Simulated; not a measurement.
Problem. Name a neutral molecule of C, F, N, Si and H with LUMO energy (B3LYP/def2-TZVPP) between 0.05 and 0.35 eV and HOMO–LUMO gap (ωB97M-V/def2-TZVPP) between 12.30 and 12.60 eV (PBE0-D4/def2-TZVP geometry).

Solution. `NC(F)[SiH3]` (0.28 eV, 12.48 eV); `N[SiH](F)CF` (0.05 eV, 12.55 eV); `N[SiH](F)C[SiH3]` (0.24 eV, 12.42 eV). Other molecules can fit too; these were computed, each in one conformer that needn't be the lowest.

B3LYP here is the variant with VWN-RPA as its local correlation; programs differ in this.

Wall times of runs on species here: PBE0-D4/def2-TZVP vibrational analysis (2 runs), 2.3 to 2.5 min each. They ran on 2 to 4 threads of Arm Neoverse V1 (where recorded). Some shared hosts; development build.
